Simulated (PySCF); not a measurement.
Molecule: SMILES CN[SiH2][SiH2]P, CH10NPSi2.

Cartesian coordinates in Å; atom numbers follow the order of the lines, from 1:
```xyz
15

C    -2.874    0.509    0.367
N    -1.596    0.207   -0.233
Si   -0.140   -0.092    0.658
Si    1.666    0.057   -0.830
P     3.569   -0.471    0.293
H    -3.488    1.137   -0.301
H    -3.473   -0.384    0.632
H    -2.724    1.085    1.293
H    -1.662   -0.182   -1.167
H    -0.029    0.948    1.728
H    -0.054   -1.425    1.358
H     1.817    1.460   -1.327
H     1.429   -0.824   -2.020
H     3.220   -1.851    0.417
H     4.343   -0.678   -0.889
```

Geometry PBE0-D3(BJ)/def2-SVP throughout; GIAO in PySCF 2.14, gas phase, one conformer, non-relativistic; equivalent atoms averaged; functional PBE0.

Q: How do the shifts δ (against TMS, NH3, H3PO4 at the same level) depend on the basis set? (a selection of nuclei; ppm; last column core-seconds on shared hosts with different chips, so compare them loosely)

A: 
| basis set | functions | C1 | N2 | Si3 | P5 | H10/H11 | H12/H13 | H6/H7/H8 | H14/H15 | H9 | core-s |
| --- | --- | --- | --- | --- | --- | --- | --- | --- | --- | --- | --- |
| STO-3G | 47 | 36.5 | -42.5 | -38.4 | -179.8 | 2.12 | 1.55 | 1.22 | 0.06 | -2.91 | 4.4 |
| 6-31G | 77 | 34.0 | -14.9 | -16.0 | -298.2 | 4.81 | 3.64 | 2.70 | 1.37 | -1.71 | 8.6 |
| 6-31G* | 102 | 33.5 | -4.3 | -17.4 | -257.0 | 5.10 | 4.13 | 2.59 | 1.63 | -0.99 | 12 |
| def2-SVP | 132 | 32.3 | 5.4 | -46.7 | -269.8 | 4.87 | 4.02 | 2.43 | 1.49 | -0.96 | 14 |
| pcSseg-1 | 156 | 34.8 | 7.6 | -42.5 | -301.8 | 4.81 | 3.99 | 2.70 | 1.67 | -0.75 | 17 |
| 6-311+G(2d,p) | 219 | 33.5 | 10.0 | -41.6 | -307.8 | 5.19 | 4.32 | 2.67 | 1.82 | -0.60 | 36 |
| def2-TZVP | 233 | 34.4 | 12.7 | -43.4 | -312.9 | 5.17 | 4.29 | 2.64 | 1.81 | -0.58 | 35 |

Q: Which nucleus among those listed moves most, in ppm?

A: P5 (phosphorus bonded to Si, 2 H): from -312.9 ppm with def2-TZVP to -179.8 ppm with STO-3G. The smallest spread is 1.48 ppm, at H6/H7/H8. Proton shifts span only some 12 ppm, so a few tenths of a ppm matter as much there as several ppm in carbon.

Q: Taking the largest basis, def2-TZVP (233 functions), as the yardstick, rank the others by their worst heavy-atom deviation.

A: 6-311+G(2d,p) 5.1 ppm (219 functions), pcSseg-1 11.1 ppm (156 functions), 6-31G 27.5 ppm (77 functions), def2-SVP 43.1 ppm (132 functions), 6-31G* 55.9 ppm (102 functions), STO-3G 133.1 ppm (47 functions).

A small basis that lands close on one nucleus may do so by chance; judge by the trend and by all nuclei.
